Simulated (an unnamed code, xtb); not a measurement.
PBE against PBE0 for [F3OSi]−, multiplicity 1. Each level is taken at its own relaxed geometries (xtb for GFN2-xTB; the unnamed code for the rest; where no basis is named, def2-TZVPD; DFT functionals carry a dispersion term only where D3 is named).

The structure compared is the lowest at PBE0 among those that both levels reach and that pass the checks made (modes over 15 cm⁻¹, clear bonding, no singlet with degenerate open orbitals and, where defined, T1 under 0.022 for singlets or 0.03 for open shells and <S²> within 0.1 of the pure value). Its geometry at PBE0:

```xyz
5

O      1.6510    -0.1636     0.2257
Si     0.1393    -0.0138     0.0190
F     -0.4216     1.4622    -0.3460
F     -0.8258    -0.3961     1.2636
F     -0.5430    -0.8886    -1.1623
```
Charge -1, spin multiplicity 1.

| quantity | GFN2-xTB | PBE | PBE0 | PBE − PBE0 |
|---|---|---|---|---|
| mean F–Si bond (Å) | 1.631 | 1.643 | 1.621 | +0.023 |
| mean O–Si bond (Å) | 1.518 | 1.550 | 1.533 | +0.017 |
| highest mode (cm⁻¹) | 1355 | 1153 | 1210 | -57 |
| harmonic zero-point energy (kcal/mol) | 7.07 | 7.26 | 7.68 | -0.42 |

The ab initio and DFT runs are restricted. Only some starts were tried; other isomers or loose complexes may lie lower. Modes are matched by rank, not by symmetry. 

PBE0 is itself an approximate functional, so these are differences between two approximations. Differences are taken before rounding.
Bonds are judged by distance (1.2 times the sum of covalent radii, 1.32 for bridging hydrogen, 1.5 where pieces are held stiffly; atoms across a flat four-ring of two O, N, S or halogen bridges, and doubly bridged s-block atoms, are not joined).
